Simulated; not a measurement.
Gas-phase electronic energies from the program, PBE0-D4/def2-TZVP geometries. CCSD(T)/CBS adds triple-zeta CCSD(T) − MP2 to the extrapolated MP2 energy (def2 sets, frozen cores). DFT in def2-TZVPP. B3LYP here is the variant with VWN-RPA as its local correlation; programs differ in this. For Br, Ge outer-core shells are correlated without core-valence functions, which leaves a few kJ/mol of doubt a bond. Scalar relativity is left out up to krypton. One conformer a species, not always the lowest. Close contacts that the SMILES don't draw, and that count in the energies: Br···B 2.28 Å in `BC(C)Br`.

`F[Si](Cl)(Cl)[O][GeH3]` + `BC(C)Br` → `B[CH]([GeH3])Br` + `CO[Si](F)(Cl)Cl`  (redistribution)

`F[Si](Cl)(Cl)[O][GeH3]`:

Cartesian coordinates in Å:
```
F 0.506 -2.723 0.684
Si -0.248 -1.494 0.049
Cl -2.101 -1.411 0.871
Cl -0.427 -1.839 -1.942
O 0.584 -0.169 0.343
Ge 0.441 1.592 0.048
H 0.317 1.790 -1.467
H -0.805 2.076 0.798
H 1.735 2.177 0.615
```

`BC(C)Br`:

```xyz
10

B     1.056    0.986   -0.117
C     0.321   -0.385   -0.089
C    -1.048   -0.569    0.486
Br    0.240    0.107   -2.054
H     2.244    1.020   -0.233
H     0.422    1.975    0.104
H     0.928   -1.288   -0.085
H    -1.576   -1.425    0.062
H    -1.655    0.328    0.363
H    -0.930   -0.749    1.561
```

`B[CH]([GeH3])Br`:

Cartesian coordinates in Å:
```
B -0.462 -1.019 -1.042
C 0.466 0.139 -0.706
Ge -0.153 0.644 1.139
Br 2.369 -0.244 -0.578
H -0.142 -2.154 -0.863
H -1.576 -0.751 -1.395
H 0.353 1.054 -1.287
H -1.595 1.172 1.073
H -0.069 -0.583 2.054
H 0.808 1.741 1.607
```

`CO[Si](F)(Cl)Cl`:

Z-matrix (Å, degrees):
```
C
O 1 1.418
H 1 1.093 2 110.8
H 1 1.093 2 110.9 3 -121.6
H 1 1.089 2 107.5 3 119.2
Si 2 1.604 1 126.7 3 66.4
Cl 6 2.012 2 108.1 1 175.2
F 6 1.581 2 111.1 1 -65.7
Cl 6 2.028 2 111.5 1 52.9
```

```tsv
level	ΔE (kJ/mol)	difference from CCSD(T)/CBS
PBE-D4	121.2	-2.7
r2SCAN-D4	127.2	3.3
PBE0-D4	123.4	-0.5
B3LYP-D4	120.9	-3.0
ωB97X-V	120.4	-3.5
ωB97M-V	122.8	-1.1
B2PLYP	124.8	0.9
PBE	120.8	-3.1
r2SCAN	127.0	3.1
PBE0	123.0	-0.9
B3LYP	120.1	-3.8
HF/def2-TZVPP	123.3	-0.6
MP2/def2-TZVPP	130.3	6.4
SCS-MP2/def2-TZVPP	127.4	3.5
CCSD/def2-TZVPP	123.5	-0.4
CCSD(T)/def2-TZVPP	125.2	1.3
HF/def2-QZVPP	125.0	1.1
MP2/def2-QZVPP	130.1	6.2
SCS-MP2/def2-QZVPP	127.5	3.6
HF/CBS(def2)	125.2	1.3
MP2/CBS(def2)	129.0	5.1
CCSD/CBS(def2)	122.3	-1.6
CCSD(T)/CBS	123.9	0
```

Largest T1 diagnostic among the species: 0.011.

CCSD(T)/CBS has its own doubt, a few kJ/mol and more with outer-core shells, so smaller differences from it don't rank the levels.

Wall-clock times of runs on species here (9 to 10 atoms): PBE-D4/def2-TZVPP single point (4 runs), 1.5 to 2.9 s each on 3 to 4 threads, plus one NVIDIA H100 GPU for one of the runs; B97M-V/def2-TZVPP single point (3 runs), 3.2 to 12 s each on 3 to 4 threads, plus one NVIDIA H100 GPU for one of the runs; MP2/def2-QZVPP single point (3 runs), 14 to 29 s each on 4 threads; PBE0-D4/def2-TZVP vibrational analysis (3 runs), 34 s to 3.2 min each on 3 to 4 threads, plus one NVIDIA H100 GPU for one of the runs. The processor was Arm Neoverse V1 (where recorded). Some hosts and some GPUs were shared, so the times are rough. The program was a development build.
